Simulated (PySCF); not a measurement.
An EPR job on `BOBC(C)(C)C#[C]` [radical].

Method: UKS B3LYP, pcH-1 on B C H O, non-relativistic, mean-field spin-orbit, GIAO (PySCF 2.14.0). Geometry: GFN2-xTB. The command runs a driver script over a list of jobs; the input below is this job's line of settings and its coordinates in Å.

Command:
```bash
OMP_NUM_THREADS=1 python probes_run.py task.json out
```

Input:
```
{"job": {"kind": "epr", "basis": "pcH-1"}, "charge": 0, "multiplicity": 2}
B      2.722458     1.146085    -0.092496
O      1.834094     0.391163     0.479717
B      0.888737    -0.323272     0.994511
C     -0.629990    -0.204803     0.408131
C     -0.684392     0.268346    -1.044125
C     -1.454437    -1.478258     0.590347
C     -1.125799     0.853419     1.304879
C     -1.823605     1.675785     1.840588
H      3.333155     0.723897    -1.008790
H      2.909872     2.233768     0.320264
H      1.101327    -1.039665     1.904891
H     -0.263729    -0.492956    -1.699959
H     -0.120165     1.189867    -1.174145
H     -1.715513     0.451423    -1.343095
H     -2.483373    -1.310529     0.275315
H     -1.035555    -2.283202    -0.011447
H     -1.460084    -1.789038     1.632062
```

Q: Give the output.

A: 
```
UKS, coarse grid
  cycle   1  E = -320.65633587  |g| = 5.38e-01
  cycle   2  E = -320.41757098  |g| = 9.33e-01
  cycle   3  E = -320.76426120  |g| = 2.05e-01
  cycle   4  E = -320.78125687  |g| = 1.13e-01
  cycle   5  E = -320.78751688  |g| = 4.09e-02
  cycle   6  E = -320.78852496  |g| = 1.48e-02
  cycle   7  E = -320.78882309  |g| = 9.47e-03
  cycle   8  E = -320.78896796  |g| = 7.00e-03
  cycle   9  E = -320.78907821  |g| = 4.85e-03
  cycle  10  E = -320.78915512  |g| = 3.13e-03
  cycle  11  E = -320.78922114  |g| = 1.47e-03
  cycle  12  E = -320.78923541  |g| = 8.40e-04
  cycle  13  E = -320.78923676  |g| = 6.43e-04
UKS, final grid
  cycle   1  E = -320.78926604  |g| = 1.37e-03
  cycle   2  E = -320.78925928  |g| = 3.96e-03
  cycle   3  E = -320.78926732  |g| = 2.81e-04
  cycle   4  E = -320.78926740  |g| = 2.30e-04
  cycle   5  E = -320.78926771  |g| = 1.52e-04
  cycle   6  E = -320.78926782  |g| = 8.25e-05
  cycle   7  E = -320.78926786  |g| = 4.63e-05
  cycle   8  E = -320.78926787  |g| = 2.03e-05
E = -320.78926787 Eh   <S^2> = 0.7573 (exact 0.7500)
g shifts (ppm)      1          2          3
  rmc          -160       -160       -160
  gc              3          1         27
  oz_so        -445        579       3243
  total        -602        420       3110
hyperfine (MHz)  atom isotope    a_iso     a_fc   dipolar eigenvalues
    0   11B      -0.33      -0.33     -0.50      0.03      0.47
    1   17O      -0.91      -0.91     -3.61      1.45      2.17
    2   11B      25.42      25.42     -3.24     -2.70      5.94
    3   13C      -1.79      -1.79     -6.32     -5.59     11.91
    4   13C      -2.10      -2.10     -0.75      0.04      0.71
    5   13C      -1.86      -1.86     -0.72      0.09      0.63
    6   13C      58.54      58.54    -36.01    -19.49     55.50
    7   13C     563.64     563.64    -66.94    -51.50    118.44
    8    1H       1.86       1.86     -0.52     -0.38      0.90
    9    1H       2.07       2.07     -0.76     -0.43      1.18
   10    1H       5.36       5.36     -1.47     -1.11      2.58
   11    1H      -1.72      -1.72     -1.29     -0.93      2.22
   12    1H      -0.21      -0.21     -1.67     -1.15      2.82
   13    1H       5.46       5.46     -1.74     -1.49      3.23
   14    1H       6.51       6.51     -1.72     -1.48      3.19
   15    1H      -1.40      -1.40     -1.28     -0.95      2.24
   16    1H      -0.04      -0.04     -1.73     -1.15      2.88
```

rmc, gc and oz_so are the mass-correction, gauge-correction and orbital-Zeeman/spin–orbit parts of the g shift along its three principal axes; a_iso is the isotropic hyperfine coupling and a_fc its Fermi-contact part. Atoms in this output count from 0.

Q: Get g_iso from the total shifts.

A: Their mean is 976 ppm; added to g_e = 2.002319 it gives 2.00330.

Q: How far is ⟨S²⟩ from the pure-spin value?

A: S = 0.5 gives S(S+1) = 0.75; the run has 0.7573, 0.0073 more.

In short: ⟨S²⟩ 0.757; g_iso 2.0033.

Geometry: GFN2-xTB, one conformer, isolated molecule.

Q: Estimate the wall time. Hardware: an Intel Xeon at 2.50 GHz with one thread, shared host with 64 logical CPUs at a one-minute load of 63. And the peak memory of the process?

A: About 3.5 min (density and orbital grids were written too), with 1.1 GiB resident at the peak, the Python interpreter and its libraries included.
Labels such as C1 count atoms from 1, the log's own numbers from 0.
